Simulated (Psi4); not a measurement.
The Psi4 input:
```
memory 2 GB

molecule mol {
1 3
F    -0.105085    2.298875    0.458420
C     0.066113    1.023639    0.184984
C     1.141268    0.208469   -0.153520
F     2.419476    0.441951   -0.325461
C     0.367972   -0.944347   -0.243376
F     0.586646   -2.210911   -0.523199
C    -0.892854   -0.163092    0.120104
F    -1.501143   -0.506483    1.269069
F    -1.854893   -0.106544   -0.817625
}

set {
  basis 6-311g**
  reference uks
}

energy('m06-2x')
print_variables()
```

Predict the <S^2> from M06-2X/6-311G** (Psi4 1.11).

2.034

What total energy does M06-2X/6-311G** give?

-650.9798 Eh

What number of basis functions does M06-2X/6-311G** give?

162

These values belong to the state on which the SCF converged, which isn't shown to be the lowest.

Roughly what does it cost on one core?

very roughly 70 core-seconds.
